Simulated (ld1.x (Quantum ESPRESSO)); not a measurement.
Pseudopotential generation for Th (Z = 90): PAW, LDA (PZ), scalar-relativistic.

thorium, PAW, made with ld1.x (Quantum ESPRESSO) 7.5 (LDA (PZ), scalar-relativistic). Core [Xe] 4f14 5d10, reference 5f0 6s2 6p6 6d2 7s2 7p0. Waves: 6s (bound): rcut 1.95, rcutus 2.25 bohr; 7s (bound): rcut 1.95, rcutus 2.25 bohr; 6p (bound): rcut 3.30, rcutus 3.75 bohr; 7p (bound, empty): rcut 3.30, rcutus 3.75 bohr; 6d (bound): rcut 2.25, rcutus 2.40 bohr; 6d channel at 0.15 Ry: rcut 2.25, rcutus 2.40 bohr; 5f (bound, empty): rcut 1.05, rcutus 1.25 bohr; 5f channel at 5 Ry: rcut 1.05, rcutus 1.25 bohr. Local part: all-electron potential smoothed inside 2.65 bohr (lloc = -2). Core correction: Bessel-smoothed model core, default radius (core density twice the valence density). Augmentation charge: BG, radius 1.10 bohr.

Calculated quality:

| Item | Value |
| --- | --- |
| Configuration tests | test run stopped at test 2 of 9 (negative rho) |
| Lowest eigenvalue of the overlap operator | -13.59 (p channel); it is negative, so in a basis up to 400 Ry S is not positive definite and the file is unfit for use |

The ghost test of this file was not conclusive. Its overlap operator is not positive definite in a basis up to 400 Ry (lowest eigenvalue p -13.59), so the file is unfit for use: the generalised eigenproblem breaks down once the basis is large enough, and its test numbers describe a broken file.

Generation and tests took about 1.8 s on one core of a shared server CPU.
